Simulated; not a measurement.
Reactions of `CBN(C)C`.

Isolated molecules relaxed with PBE0-D4/def2-TZVP; ΔE leaves out vibrations. CBS: MP2 limit from def2 TZ/QZ plus the TZ coupled-cluster correction, frozen cores. This one scheme is used for every species. DFT in def2-TZVPP. B3LYP here is the variant with VWN-RPA as its local correlation; programs differ in this. Elements past krypton have def2 core potentials. For Hf, Se, Sn outer-core shells are correlated without core-valence functions, which leaves a few kJ/mol of doubt a bond. Scalar relativity is left out up to krypton. Each species was taken in one conformer, which may not be the lowest. Close contacts that the SMILES don't draw, and that count in the energies: H···Al 1.95 Å in `CB[NH][AlH2]`.

```csv
reaction,HF/CBS(def2) (kJ/mol),PBE-D4 (kJ/mol),B3LYP-D4 (kJ/mol),r2SCAN-D4 (kJ/mol),CCSD(T)/CBS(def2) (kJ/mol)
`CBN(C)C` + `C[O][Sn][OH]` → `C[O][Sn][O]C` + `CBNC`,20,34,29,35,38
`CBN(C)C` + `C1[SiH2][SiH2]1` → `CBC1[SiH2][SiH2]1` + dimethylamine,92,94,98,93,94
`CBN(C)C` + `B[SiH2]OC` → `B[SiH2]OCC` + `BN(C)C`,22,29,28,29,27
`CBN(C)C` + `CCS` → `CBSCC` + dimethylamine,47,45,51,44,50
`CBN(C)C` + PH₃ → `CBP` + dimethylamine,116,117,125,118,124
`CBN(C)C` + `CC[O][Hf]([Cl])([N](C)C)[N](C)C` → `CBOCC` + `C[N](C)[Hf]([Cl])([N](C)C)[N](C)C`,70,68,70,68,68
`CBN(C)C` + `[NH2][AlH2]` → `CB[NH][AlH2]` + dimethylamine,33,29,38,28,34
`CBN(C)C` + `CC[Si]O` → `CC[Si]OC` + `CBNC`,17,30,25,30,33
`CBN(C)C` + `NC=[Se]` → `CBNC=[Se]` + dimethylamine,22,37,34,36,31
`CBN(C)C` + H–F → `CBF` + dimethylamine,-35,3,-5,-6,5
```

Largest T1 diagnostic: 0.017, for `CBNC=[Se]`.

Wall times of runs on species here (2 to 29 atoms): PBE-D4/def2-TZVPP single point (25 runs), 0.2 to 6.5 s each on 2 to 11 threads, plus one NVIDIA H100 GPU for 2 of the runs; PBE0-D4/def2-TZVP vibrational analysis (22 runs), 1.2 s to 7.5 min each on 2 to 4 threads, plus one NVIDIA H100 GPU for one of the runs. They ran on various AMD EPYC, Arm Neoverse and Intel Xeon processors (where recorded). Some hosts and some GPUs were shared with other jobs. The program was a development build.
